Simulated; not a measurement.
Computed with PBE0-D3(BJ)/def2-SVP // PBE-D3(BJ)/def2-SVP. All species are isolated molecules in the gas phase.

Reference species: (HSiO1.5)4 cage, tetrahedron (neutral, multiplicity 1).

```yaml
HOMO: -9.45 eV
LUMO: 0.73 eV
HOMO–LUMO gap: 10.18 eV
```

After one change: the HOMO rises by 0.37 eV; the LUMO goes up by 0.12 eV; the HOMO–LUMO gap falls by 0.26 eV.

### Question
Name the change that produced these shifts. The new species is one of these.
(A) (HSiO1.5)8 cage, 4-membered prism
(B) (HSiO1.5)10 cage, 5-membered prism
(C) (HSiO1.5)20 cage, dodecahedron
(D) (HSiO1.5)6 cage, 3-membered prism

### Answer
C, (HSiO1.5)20 cage, dodecahedron
